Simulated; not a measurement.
`C[Si@@H](Cl)S[Si@@H](F)Cl` + `N=C=O` → `O=C=N[SiH](F)Cl` + `C[SiH](S)Cl`  (ligand exchange at the Si–S bond)

Program: an electronic-structure code. Geometries: PBE0-D4/def2-TZVP. ΔE: electronic, gas phase. CBS: MP2 limit from def2 TZ/QZ plus the TZ coupled-cluster correction, frozen cores. This one scheme is used for every species. DFT in def2-TZVPP. B3LYP here is the variant with VWN-RPA as its local correlation; programs differ in this. Each species was taken in one conformer, which may not be the lowest.

```json
{"level": "B3LYP-D4", "ΔE (kJ/mol)": "-31.1", "difference from CCSD(T)/CBS": "0.5"}
{"level": "ωB97X-V", "ΔE (kJ/mol)": "-31.7", "difference from CCSD(T)/CBS": "-0.1"}
{"level": "ωB97M-V", "ΔE (kJ/mol)": "-30.5", "difference from CCSD(T)/CBS": "1.1"}
{"level": "B2PLYP", "ΔE (kJ/mol)": "-40.1", "difference from CCSD(T)/CBS": "-8.5"}
{"level": "PBE", "ΔE (kJ/mol)": "-25.9", "difference from CCSD(T)/CBS": "5.7"}
{"level": "B3LYP", "ΔE (kJ/mol)": "-43.9", "difference from CCSD(T)/CBS": "-12.3"}
{"level": "HF/def2-TZVPP", "ΔE (kJ/mol)": "-62.4", "difference from CCSD(T)/CBS": "-30.8"}
{"level": "CCSD(T)/def2-TZVPP", "ΔE (kJ/mol)": "-35.9", "difference from CCSD(T)/CBS": "-4.3"}
{"level": "HF/def2-QZVPP", "ΔE (kJ/mol)": "-63.8", "difference from CCSD(T)/CBS": "-32.2"}
{"level": "SCS-MP2/def2-QZVPP", "ΔE (kJ/mol)": "-37.4", "difference from CCSD(T)/CBS": "-5.8"}
{"level": "CCSD(T)/CBS", "ΔE (kJ/mol)": "-31.6", "difference from CCSD(T)/CBS": "0"}
```

Largest T1 diagnostic among the species: 0.018.

In def2-TZVPP, CCSD(T) changes the Hartree–Fock value by +26.6 kJ/mol (the triples alone add +5.4 kJ/mol) and MP2 changes it by +29.3 kJ/mol. From PBE to PBE0 (25 % exact exchange), in def2-TZVPP and without D4, ΔE moves by −5.6 kJ/mol.

CCSD(T)/CBS has its own doubt, a few kJ/mol and more with outer-core shells, so smaller differences from it don't rank the levels.

Wall times of runs on species here (4 to 12 atoms): PBE0-D4/def2-TZVPP single point (4 runs), 1.1 to 4.5 s each on 2 to 4 threads, plus one NVIDIA H100 GPU for one of the runs; B97M-V/def2-TZVPP single point (3 runs), 3.7 to 8 s each on 2 to 4 threads; CCSD(T)/def2-QZVPP single point, 28 s on 2 threads; PBE0-D4/def2-TZVP vibrational analysis (3 runs), 16 s to 2.1 min each on 2 to 4 threads. The processor was AMD EPYC 7R13 (where recorded). Some hosts and some GPUs were shared, and the program was a development build.
